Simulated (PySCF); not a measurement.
B3LYP has the VWN-RPA correlation part, as in Gaussian. 

These are B3LYP-D3(BJ)/def2-TZVP (PySCF 2.14.0) values and carry that method's errors.

```python
import json, numpy as np
from pyscf import gto, dft
from fastk import lowrank_exchange
atoms = """
B      1.195720     0.001991    -0.081955
Si    -0.812374     0.012504     0.002334
H      1.798756    -1.008165    -0.272140
H      1.830832     0.991437     0.112420
H     -1.415601     1.328097    -0.325720
H     -1.154906    -0.302810     1.419175
H     -1.442428    -1.023053    -0.854114
"""
def scf(charge, spin, dm0=None):
    mol = gto.M(atom=atoms, basis='def2-tzvp', ecp={}, charge=charge, spin=spin, verbose=4, max_memory=3780)
    mf = dft.KS(mol, xc='b3lyp').density_fit(auxbasis="def2-universal-jkfit")
    mf.disp = 'd3bj'
    mf.grids.level = 3
    mf.conv_tol = 1e-8
    mf.max_cycle = 60
    mf.kernel(dm0)
    if not mf.converged:
        mf = mf.newton().run(mf.mo_coeff, mf.mo_occ).undo_soscf()
    return mf
mf = scf(0, 0)
lowrank_exchange(mf)  # same exchange matrices as the stock routine, built faster for response steps
e, occ = np.ravel(mf.mo_energy), np.ravel(mf.mo_occ)
ev = 27.211386245988
occupied, empty = np.sort(e[occ > 0]) * ev, np.sort(e[occ == 0]) * ev
print("highest occupied levels (eV):", np.round(occupied[-6:], 3))
print("lowest empty levels (eV):", np.round(empty[:6], 3))
res = dict(converged=bool(mf.converged), energy=mf.e_tot, dispersion=float(mf.get_dispersion()) if mf.do_disp() else 0.0, nlc=bool(mf.do_nlc()), nao=mf.mol.nao, cycles=mf.cycles,
           occupied=occupied[-8:].tolist(), empty=empty[:8].tolist(), dipole=mf.dip_moment().tolist(), s2=float(mf.spin_square()[0]),
           mulliken=mf.mulliken_pop(verbose=3)[1].tolist(), meta_lowdin=mf.mulliken_meta(verbose=3)[1].tolist())
mf.grids = dft.gen_grid.Grids(mf.mol).set(level=1).build()  # coarser grid for the response steps
for singlet, n in ((True, 6), (False, 3)):
    td = mf.TDA(); td.singlet = singlet; td.nstates = n; td.conv_tol = 1e-4; td.kernel(); td.analyze(verbose=3)
    res["singlets" if singlet else "triplets"] = dict(e=(td.e * ev).tolist(), converged=np.ravel(td.converged).tolist(), f=td.oscillator_strength().tolist() if singlet else None)
dm = mf.make_rdm1()
res["vertical"] = []
for charge, spin in [(1, 1)]:
    ion = scf(charge, spin, np.array([dm / 2, dm / 2]) if dm.ndim == 2 else dm.sum(0))
    res["vertical"].append(dict(charge=charge, spin=spin, energy=ion.e_tot, converged=bool(ion.converged), s2=float(ion.spin_square()[0]), homo=float(np.ravel(ion.mo_energy)[np.ravel(ion.mo_occ) > 0].max() * ev)))
json.dump(res, open("result.json", "w"))
```

Output (fastk is a local helper that only speeds up exchange builds; the second block of atomic charges is the meta-Löwdin one):

```
nuclear repulsion = 47.6346470856713
number of shells = 44
number of NR pGTOs = 149
number of NR cGTOs = 98
basis = def2-tzvp
ecp = {}

******** <class 'pyscf.df.df_jk.DFRKS'> ********
method = DFRKS
initial guess = minao
damping factor = 0
level_shift factor = 0
DIIS = <class 'pyscf.scf.diis.CDIIS'>
diis_start_cycle = 1
diis_space = 8
diis_damp = 0
SCF conv_tol = 1e-08
SCF conv_tol_grad = None
SCF max_cycles = 60
direct_scf = False
XC library pyscf.dft.libxc version 7.1.2
    S. Lehtola, C. Steigemann, M. J. T. Oliveira, and M. A. L. Marques,  SoftwareX 7, 1–5 (2018)
XC functionals = b3lyp
    P. J. Stephens, F. J. Devlin, C. F. Chabalowski, and M. J. Frisch,  J. Phys. Chem. 98, 11623 (1994)
radial grids:
    Treutler-Ahlrichs [JCP 102, 346 (1995); DOI:10.1063/1.469408] (M4) radial grids

becke partition: Becke, JCP 88, 2547 (1988); DOI:10.1063/1.454033
grids dens level: 3
symmetrized grids: False
small_rho_cutoff = 0
Initial guess from minao.
tot grids = 82272
******** <class 'pyscf.df.df.DF'> ********
auxbasis = def2-universal-jkfit
Calc dispersion correction with DFTD3.
Parameters: xc=b3lyp, version=d3bj, atm=False
init E= -317.081986512515
  HOMO = -0.319373699712393  LUMO = -0.147962446221912  gap/eV = 4.66434
cycle= 1 E= -317.344998908665  delta_E= -0.263  |g|= 0.137  |ddm|= 1.71
  HOMO = -0.289784274827934  LUMO = -0.0850053791451373  gap/eV = 5.57232
cycle= 2 E= -317.34940902659  delta_E= -0.00441  |g|= 0.0582  |ddm|= 0.198
  HOMO = -0.305809451786084  LUMO = -0.101591420112852  gap/eV = 5.55706
cycle= 3 E= -317.350224228377  delta_E= -0.000815  |g|= 0.0191  |ddm|= 0.0688
  HOMO = -0.30329781318342  LUMO = -0.0976356960620031  gap/eV = 5.59635
cycle= 4 E= -317.350348303007  delta_E= -0.000124  |g|= 0.00394  |ddm|= 0.02
  HOMO = -0.303791328241353  LUMO = -0.0981772710207949  gap/eV = 5.59504
cycle= 5 E= -317.350353929757  delta_E= -5.63e-06  |g|= 0.000477  |ddm|= 0.00403
  HOMO = -0.303651242721724  LUMO = -0.0980679271399687  gap/eV = 5.59421
cycle= 6 E= -317.35035401117  delta_E= -8.14e-08  |g|= 0.000127  |ddm|= 0.000559
  HOMO = -0.303668816302428  LUMO = -0.0980763990662972  gap/eV = 5.59445
cycle= 7 E= -317.350354017093  delta_E= -5.92e-09  |g|= 1.59e-05  |ddm|= 0.000141
  HOMO = -0.30366656252983  LUMO = -0.0980750368840422  gap/eV = 5.59443
Extra cycle  E= -317.350354017158  delta_E= -6.55e-11  |g|= 8.87e-06  |ddm|= 2.24e-05
converged SCF energy = -317.350354017158
highest occupied levels (eV): [-15.256 -13.181 -10.193  -9.605  -9.182  -8.263]
lowest empty levels (eV): [-2.669  0.908  1.098  1.235  1.494  2.329]
Calc dispersion correction with DFTD3.
Parameters: xc=b3lyp, version=d3bj, atm=False
Dipole moment(X, Y, Z, Debye):  0.35194,  0.01977, -0.10832
 ** Mulliken atomic charges  **
charge of    0B =      0.02443
charge of    1Si =      0.09382
charge of    2H =      0.01827
charge of    3H =      0.01844
charge of    4H =     -0.05289
charge of    5H =     -0.04965
charge of    6H =     -0.05241
 ** Mulliken atomic charges  **
charge of    0B =     -0.15331
charge of    1Si =      0.35541
charge of    2H =      0.02799
charge of    3H =      0.02801
charge of    4H =     -0.09108
charge of    5H =     -0.07687
charge of    6H =     -0.09015
tot grids = 23952

******** <class 'pyscf.tdscf.rks.TDA'> for <class 'pyscf.df.df_jk.DFRKS'> ********
nstates = 6 singlet
deg_eia_thresh = 1.000e-03
wfnsym = None
conv_tol = 0.0001
eigh lindep = 1e-12
eigh level_shift = 0
eigh max_cycle = 100

Excitation energies (eV)
[4.27136617 5.2664338  6.20475405 6.28117821 8.22449412 8.28006841]

** Singlet excitation energies and oscillator strengths **
Excited State   1:      4.27137 eV    290.27 nm  f=0.0059
Excited State   2:      5.26643 eV    235.42 nm  f=0.0021
Excited State   3:      6.20475 eV    199.82 nm  f=0.0029
Excited State   4:      6.28118 eV    197.39 nm  f=0.0759
Excited State   5:      8.22449 eV    150.75 nm  f=0.0111
Excited State   6:      8.28007 eV    149.74 nm  f=0.0160

******** <class 'pyscf.tdscf.rks.TDA'> for <class 'pyscf.df.df_jk.DFRKS'> ********
nstates = 3 triplet
deg_eia_thresh = 1.000e-03
wfnsym = None
conv_tol = 0.0001
eigh lindep = 1e-12
eigh level_shift = 0
eigh max_cycle = 100

Excitation energies (eV)
[3.38243154 4.72157565 5.55236306]

** Triplet excitation energies and oscillator strengths **
Excited State   1:      3.38243 eV    366.55 nm  f=0.0000
Excited State   2:      4.72158 eV    262.59 nm  f=0.0000
Excited State   3:      5.55236 eV    223.30 nm  f=0.0000

nuclear repulsion = 47.6346470856713
number of shells = 44
number of NR pGTOs = 149
number of NR cGTOs = 98
basis = def2-tzvp
ecp = {}

******** <class 'pyscf.df.df_jk.DFUKS'> ********
method = DFUKS
initial guess = minao
damping factor = 0
level_shift factor = 0
DIIS = <class 'pyscf.scf.diis.CDIIS'>
diis_start_cycle = 1
diis_space = 8
diis_damp = 0
SCF conv_tol = 1e-08
SCF conv_tol_grad = None
SCF max_cycles = 60
direct_scf = False
number electrons alpha = 12  beta = 11
XC library pyscf.dft.libxc version 7.1.2
    S. Lehtola, C. Steigemann, M. J. T. Oliveira, and M. A. L. Marques,  SoftwareX 7, 1–5 (2018)
XC functionals = b3lyp
    P. J. Stephens, F. J. Devlin, C. F. Chabalowski, and M. J. Frisch,  J. Phys. Chem. 98, 11623 (1994)
radial grids:
    Treutler-Ahlrichs [JCP 102, 346 (1995); DOI:10.1063/1.469408] (M4) radial grids

becke partition: Becke, JCP 88, 2547 (1988); DOI:10.1063/1.454033
grids dens level: 3
symmetrized grids: False
small_rho_cutoff = 0
tot grids = 82272
******** <class 'pyscf.df.df.DF'> ********
auxbasis = def2-universal-jkfit
Calc dispersion correction with DFTD3.
Parameters: xc=b3lyp, version=d3bj, atm=False
init E= -317.350354017158
  alpha nocc = 12  HOMO = -0.303668000628114  LUMO = -0.0980757767860982
  beta  nocc = 11  HOMO = -0.337421829506637  LUMO = -0.303668000628111

WARN: HOMO -0.303668000628114 >= LUMO -0.303668000628111

cycle= 1 E= -316.912638823697  delta_E= 0.438  |g|= 0.209  |ddm|= 0.412
  alpha nocc = 12  HOMO = -0.607285423644752  LUMO = -0.417269167950082
  beta  nocc = 11  HOMO = -0.600120050815175  LUMO = -0.568752935640934
  HOMO = -0.600120050815  LUMO = -0.568752935641  gap/eV = 0.85354
cycle= 2 E= -316.922807073791  delta_E= -0.0102  |g|= 0.201  |ddm|= 0.449
  alpha nocc = 12  HOMO = -0.587396860613035  LUMO = -0.349790909379639
  beta  nocc = 11  HOMO = -0.578976565129478  LUMO = -0.50087772724252
  HOMO = -0.578976565129  LUMO = -0.500877727243  gap/eV = 2.12518
cycle= 3 E= -316.952252399297  delta_E= -0.0294  |g|= 0.0235  |ddm|= 0.19
  alpha nocc = 12  HOMO = -0.577189751059562  LUMO = -0.347082779050792
  beta  nocc = 11  HOMO = -0.569274849087516  LUMO = -0.49216106115092
  HOMO = -0.569274849088  LUMO = -0.492161061151  gap/eV = 2.09837
cycle= 4 E= -316.952655928876  delta_E= -0.000404  |g|= 0.00795  |ddm|= 0.0303
  alpha nocc = 12  HOMO = -0.577785192928209  LUMO = -0.345680795937655
  beta  nocc = 11  HOMO = -0.569831596713421  LUMO = -0.490976149399712
  HOMO = -0.569831596713  LUMO = -0.4909761494  gap/eV = 2.14577
cycle= 5 E= -316.952708589451  delta_E= -5.27e-05  |g|= 0.00271  |ddm|= 0.00969
  alpha nocc = 12  HOMO = -0.577905641804342  LUMO = -0.346270982381229
  beta  nocc = 11  HOMO = -0.569953253556791  LUMO = -0.490909929909353
  HOMO = -0.569953253557  LUMO = -0.490909929909  gap/eV = 2.15088
cycle= 6 E= -316.952714192191  delta_E= -5.6e-06  |g|= 0.000486  |ddm|= 0.00261
  alpha nocc = 12  HOMO = -0.577989245346275  LUMO = -0.346297887270989
  beta  nocc = 11  HOMO = -0.570012769222437  LUMO = -0.490888230947281
  HOMO = -0.570012769222  LUMO = -0.490888230947  gap/eV = 2.15309
cycle= 7 E= -316.952714430445  delta_E= -2.38e-07  |g|= 0.000111  |ddm|= 0.000712
  alpha nocc = 12  HOMO = -0.578008736389757  LUMO = -0.346323325159421
  beta  nocc = 11  HOMO = -0.570007810224379  LUMO = -0.490892582540233
  HOMO = -0.570007810224  LUMO = -0.49089258254  gap/eV = 2.15284
cycle= 8 E= -316.952714454817  delta_E= -2.44e-08  |g|= 4.04e-05  |ddm|= 0.000222
  alpha nocc = 12  HOMO = -0.578025849976129  LUMO = -0.346320768511639
  beta  nocc = 11  HOMO = -0.5700081608584  LUMO = -0.490893882738916
  HOMO = -0.570008160858  LUMO = -0.490893882739  gap/eV = 2.15281
cycle= 9 E= -316.95271446069  delta_E= -5.87e-09  |g|= 1.68e-05  |ddm|= 0.000126
  alpha nocc = 12  HOMO = -0.578025551842108  LUMO = -0.346320720480433
  beta  nocc = 11  HOMO = -0.570003314694866  LUMO = -0.490891791549798
  HOMO = -0.570003314695  LUMO = -0.49089179155  gap/eV = 2.15273
Extra cycle  E= -316.952714461692  delta_E= -1e-09  |g|= 1.28e-05  |ddm|= 4.56e-05
converged SCF energy = -316.952714461692  <S^2> = 0.75290586  2S+1 = 2.0029038
```

Cost: roughly 17 core-seconds.
